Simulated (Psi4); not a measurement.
C$_{4}$H$_{10}$InN (SMILES CC#N.[CH3][InH][CH3]), singlet, at a GFN2-xTB geometry (such geometries of metal compounds can be far from the true shape) (core potentials on In); PBE0/def2-TZVP (Psi4).

The Psi4 input:
```
memory 2 GB

molecule {
0 1
  In   -0.60404356    0.52420793    0.18232461
  H    -1.58948319   -0.84194268    0.63750249
  C     0.41892366    1.64775516    1.79473086
  H     0.79418909    0.98119223    2.57089515
  H    -0.24824094    2.37359919    2.26021686
  H     1.26125128    2.18922438    1.36270601
  C    -0.83750841    1.32163891   -1.87237191
  H    -1.68613995    2.00253453   -1.94064419
  H    -0.98156031    0.52242824   -2.59904773
  H     0.06364565    1.87552490   -2.13738885
  C     1.92898689   -3.48858919   -0.47990446
  C     1.47815583   -2.13765409   -0.36983499
  N     1.13271285   -1.04973353   -0.28608568
  H     2.68980749   -3.68328705    0.27534645
  H     2.34899242   -3.65563547   -1.47123707
  H     1.08533497   -4.16059653   -0.32537236
}

set basis def2-tzvp

energy('pbe0')
print_variables()
```

Output, abridged:

```
   => Loading Basis Set <=

    Name: DEF2-TZVP
    Role: ORBITAL
    Keyword: BASIS

    !!!  WARNING: ECP capability is in beta. Please check occupations closely.  !!!

         ---------------------------------------------------------
                                   SCF
               by Justin Turney, Rob Parrish, Andy Simmonett
                          and Daniel G. A. Smith
                              RKS Reference
         ---------------------------------------------------------

  ==> Geometry <==

    Molecular point group: c1
    Full point group: C1

    Geometry (in Angstrom), charge = 0, multiplicity = 1:

       Center              X                  Y                   Z               Mass
    ------------   -----------------  -----------------  -----------------  -----------------
         IN          -0.529621919302     0.464116955449     0.158593108137   114.903878776000
         H           -1.515061549302    -0.902033654551     0.613770988137     1.007825032230
         C            0.493345300698     1.587664185449     1.770999358137    12.000000000000
         H            0.868610730698     0.921101255449     2.547163648137     1.007825032230
         H           -0.173819299302     2.313508215449     2.236485358137     1.007825032230
         H            1.335672920698     2.129133405449     1.338974508137     1.007825032230
         C           -0.763086769302     1.261547935449    -1.896103411863    12.000000000000
         H           -1.611718309302     1.942443555449    -1.964375691863     1.007825032230
         H           -0.907138669302     0.462337265449    -2.622779231863     1.007825032230
         H            0.138067290698     1.815433925449    -2.161120351863     1.007825032230
         C            2.003408530698    -3.548680164551    -0.503635961863    12.000000000000
         C            1.552577470698    -2.197745064551    -0.393566491863    12.000000000000
         N            1.207134490698    -1.109824504551    -0.309817181863    14.003074004430
         H            2.764229130698    -3.743378024551     0.251614948137     1.007825032230
         H            2.423414060698    -3.715726444551    -1.494968571863     1.007825032230
         H            1.159756610698    -4.220687504551    -0.349103861863     1.007825032230

  Running in c1 symmetry.

  Rotational constants: A =      0.10784  B =      0.03208  C =      0.02727 [cm^-1]
[...]
   @DF-RKS iter   5:  -403.10812217519322   -2.67121e-02   3.38061e-04 ADIIS/DIIS
   @DF-RKS iter   6:  -403.11154099705305   -3.41882e-03   9.06144e-05 DIIS
   @DF-RKS iter   7:  -403.11179132650295   -2.50329e-04   1.52767e-05 DIIS
   @DF-RKS iter   8:  -403.11179839999403   -7.07349e-06   5.65676e-06 DIIS
   @DF-RKS iter   9:  -403.11179930814194   -9.08148e-07   1.49541e-06 DIIS
   @DF-RKS iter  10:  -403.11179937501510   -6.68732e-08   3.42422e-07 DIIS
  Energy and wave function converged.

  ==> Post-Iterations <==

   Electrons on quadrature grid:
      Ntotal   =   61.9999657920 ; deviation = -3.421e-05

    Orbital Energies [Eh]
    ---------------------

    Doubly Occupied:

[...]
      31A     -0.234785

    Virtual:

[...]
    Final Occupation by Irrep:
              A
    DOCC [    31 ]
    NA   [    31 ]
    NB   [    31 ]

  @DF-RKS Final Energy:  -403.11179937501510

   => Energetics <=

    Nuclear Repulsion Energy =            302.9481498394584946
    One-Electron Energy =               -1223.6004936053600431
    Two-Electron Energy =                 554.6450514718872000
    DFT Exchange-Correlation Energy =     -37.1045070810007260
    Empirical Dispersion Energy =           0.0000000000000000
    VV10 Nonlocal Energy =                  0.0000000000000000
    Total Energy =                       -403.1117993750151527

Computation Completed

Properties will be evaluated at   0.000000,   0.000000,   0.000000 [a0]

Properties computed using the SCF density matrix

 Multipole Moments:

 ------------------------------------------------------------------------------------
     Multipole            Electronic (a.u.)      Nuclear  (a.u.)        Total (a.u.)
 ------------------------------------------------------------------------------------

 L = 1.  Multiply by 2.5417464519 to convert [e a0] to [Debye]
 Dipole X            :        -39.3082429           40.6808170            1.3725740
 Dipole Y            :         32.6469265          -34.7775032           -2.1305767
 Dipole Z            :         12.0536811          -12.4276748           -0.3739937
 Magnitude           :                                                    2.5618719

 ------------------------------------------------------------------------------------

  Variable Map:
  ----------------------------------------------------------------------------
[...]
  Array Variable Map:
  ----------------------------------------------------------------------------
[...]
[...]
```
